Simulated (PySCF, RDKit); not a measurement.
Isomers of C3H5N. Gas-phase values, no solvent. One relaxed conformer stands for each flexible species; it need not be the lowest. Strings in code marks are SMILES.

Quantity: electronic energy of isomers of C3H5N relative to `CCC#N`, in kcal/mol. Force-field values (RDKit) are differences of steric energies, which aren't made for comparing isomers with other bonds.

Level 1: B3LYP/3-21G // B3LYP-D3(BJ)/def2-TZVP (PySCF)
Level 2: M06-2X/6-31G* // B3LYP-D3(BJ)/def2-TZVP (PySCF)
Level 3: PBE/6-31G* // B3LYP-D3(BJ)/def2-TZVP (PySCF)
Level 4: UFF, relaxed from the DFT geometry (RDKit)

```csv
species,level 1,level 2,level 3,level 4
`C#CNC`,48.1,50.2,49.8,-0.35
`NC1=CC1`,64.6,52.5,49.3,99.5
`[H]/N=C\C=C` (C–C–C–N torsion 180°),29.9,24.6,20.0,1.37
`N=C1CC1`,49.7,38.7,34.2,174.0
`CC#CN`,39.3,40.9,39.4,-0.96
`C=C=NC`,31.1,31.3,25.7,0.41
`C#CCN`,50.8,46.8,47.1,1.00
`C1=CNC1`,54.1,42.6,37.2,23.2
`CC=C=N`,29.2,28.5,22.7,0.01
`C1=NCC1`,47.5,31.5,26.8,51.4
`C=CN=C` (C–C–N–C torsion 180°),33.5,28.3,23.9,1.02
`C=C=CN`,43.7,42.1,36.7,-0.35
```
